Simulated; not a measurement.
Species: Cr3+. Configuration: [Ar] 3d3 (the NIST ground configuration). All-electron calculation, scalar-relativistic Kohn-Sham, HCTH/407, spin-unpolarised, spherical densities, finite nucleus; Fermi nuclear charge, rms radius 3.6452 fm. Program: a radial shooting solver on a logarithmic mesh with Libxc functionals.

Local quantities along the radius. ELF = 1/(1 + alpha^2) is the electron localisation function; alpha = (tau - tau_W)/tau_unif compares the Pauli kinetic energy density with that of the uniform gas; s = |grad rho|/(2 (3 pi^2)^(1/3) rho^(4/3)) is the reduced gradient; 4 pi r^2 rho is in e/bohr; -r V(r) is the screened charge that the Kohn-Sham potential presents (atomic units). tau is taken from the large components.

r (bohr)    ELF    alpha       s  4 pi r^2 rho  -r V(r)
0.003556  1.000  0.01605  0.4482         1.354    23.70
0.00463   1.000  0.01695  0.4408         2.163    23.61
0.006029  1.000  0.01836  0.4390         3.402    23.50
0.007851  1.000  0.02054  0.4427         5.243    23.35
0.01022   0.999  0.02390  0.4524         7.872    23.16
0.01331   0.999  0.02923  0.4691         11.42    22.91
0.01733   0.999  0.03811  0.4944         15.86    22.58
0.02257   0.997  0.05391  0.5310         20.80    22.17
0.02939   0.993  0.08456  0.5822         25.38    21.66
0.03858   0.977   0.1534  0.6532         28.36    21.01
0.05023   0.910   0.3138  0.7354         28.38    20.24
0.06541   0.671   0.7008  0.7922         25.70    19.30
0.08517   0.345    1.377  0.7107         22.61    18.19
0.1109    0.288    1.573  0.4491         22.55    16.98
0.1444    0.517   0.9675  0.2959         26.72    15.64
0.188     0.770   0.5472  0.3588         31.18    14.17
0.2448    0.836   0.4433  0.5362         29.50    12.63
0.3188    0.674   0.6960  0.7842         20.63    11.05
0.4151    0.198    2.010  0.8200         12.01    9.376
0.5406    0.229    1.833  0.2850         10.50    7.923
0.7039    0.696   0.6616  0.2756         12.92    6.645
0.9166    0.811   0.4832  0.5236         11.99    5.443
1.193     0.705   0.6464  0.8765         7.189    4.552
1.554     0.362    1.327   1.476         2.779    3.874
2.024     0.069    3.671   2.509        0.7335    3.553
2.635     0.008    11.02   4.638        0.1426    3.565
3.431     0.001    38.40   10.74       0.01745    3.250
4.468     0.000    208.2   32.72      0.001025    3.031

On this mesh the ELF has minima near r = 0.097, 0.47 bohr, which separate the shells, and maxima near 0.24 (0.84), 0.92 (0.81).

Time and hardware: the run behind this needed 0.11 s (wall time) on one thread (processor not recorded).
